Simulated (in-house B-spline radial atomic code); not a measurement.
## Ionising the polonium ion Po⁶⁺ with different functionals

Computed with a B-spline radial code for spherical atoms: scalar-relativistic (spin-free X2C) Hamiltonian, Fermi nucleus of rms radius 5.5628 fm, spin-polarised at highest spin, spherical fractional occupations for the functionals, the average over the highest-spin determinants for Hartree-Fock. The ionisation energy is the difference of two self-consistent energies, [Xe] 4f14 5d10 → [Xe] 4f14 5d9, without Breit or QED terms; ε is the level of the shell that loses the electron (its least bound occupied spin orbital). There is no spin-orbit coupling in this Hamiltonian.

Hybrids are left out here: with spherical fractional occupations of an open shell their exact exchange keeps a self-interaction that integer-occupation calculations don't have.

```json
{"method": "Hartree-Fock", "rung": "Hartree-Fock", "ΔSCF (eV)": "109.22", "-ε(5d) (eV)": "110.48"}
{"method": "LDA VWN5", "rung": "LDA", "ΔSCF (eV)": "?", "-ε(5d) (eV)": "?"}
{"method": "LDA PW92", "rung": "LDA", "ΔSCF (eV)": "110.40", "-ε(5d) (eV)": "101.32"}
{"method": "LDA exchange-only", "rung": "LDA", "ΔSCF (eV)": "108.45", "-ε(5d) (eV)": "99.43"}
{"method": "PBE", "rung": "GGA", "ΔSCF (eV)": "110.13", "-ε(5d) (eV)": "101.08"}
{"method": "PBEsol", "rung": "GGA", "ΔSCF (eV)": "110.15", "-ε(5d) (eV)": "101.09"}
{"method": "BLYP", "rung": "GGA", "ΔSCF (eV)": "109.89", "-ε(5d) (eV)": "100.84"}
{"method": "RPBE", "rung": "GGA", "ΔSCF (eV)": "110.07", "-ε(5d) (eV)": "101.02"}
{"method": "PW91", "rung": "GGA", "ΔSCF (eV)": "110.22", "-ε(5d) (eV)": "101.16"}
{"method": "BP86", "rung": "GGA", "ΔSCF (eV)": "110.21", "-ε(5d) (eV)": "101.15"}
{"method": "AM05", "rung": "GGA", "ΔSCF (eV)": "110.18", "-ε(5d) (eV)": "101.11"}
{"method": "OLYP", "rung": "GGA", "ΔSCF (eV)": "110.55", "-ε(5d) (eV)": "101.49"}
{"method": "TPSS", "rung": "meta-GGA", "ΔSCF (eV)": "110.17", "-ε(5d) (eV)": "101.14"}
{"method": "SCAN", "rung": "meta-GGA", "ΔSCF (eV)": "110.65", "-ε(5d) (eV)": "101.69"}
{"method": "r2SCAN", "rung": "meta-GGA", "ΔSCF (eV)": "?", "-ε(5d) (eV)": "?"}
{"method": "revTPSS", "rung": "meta-GGA", "ΔSCF (eV)": "110.17", "-ε(5d) (eV)": "101.13"}
```

Task: What does r2SCAN give?

Result: ΔSCF 110.68 eV, and -ε(5d) = 101.72 eV.

Task: What does LDA VWN5 give?

Result: ΔSCF 110.41 eV, and -ε(5d) = 101.33 eV.

Task: How do they compare with the NIST value?

Result: NIST lists 108 eV ± 2 (tabulated theory, ground level to ground level). Errors run from +0.45 to +2.68 eV; all lie within about twice that uncertainty, so the table can't rank the methods. Hartree-Fock also lacks correlation.

Cost: 16 timed runs behind this took 0.35 to 0.59 s of wall time each (median 0.38 s), on one thread (processor not recorded).
